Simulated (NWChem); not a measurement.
```csv
,SMILES,formula,geometry optimised at
A,[F][ZrH]([F])[F],ZrHF3,PBE0/def2-SVP
B,[Cl][TiH3],TiH3Cl,PBE0/def2-SVP
C,[Cl][ZrH3],ZrH3Cl,PBE0/def2-SVP
D,[F][TiH]([F])[F],TiHF3,PBE0/def2-SVP
```

### Question
Rank by static isotropic polarisability, lowest first, as NWChem gives it at CAM-B3LYP/def2-SVPD; def2 core potentials past Kr.

### Answer
D (35.1 bohr³), A (39.2 bohr³), B (57.5 bohr³), C (62.5 bohr³)
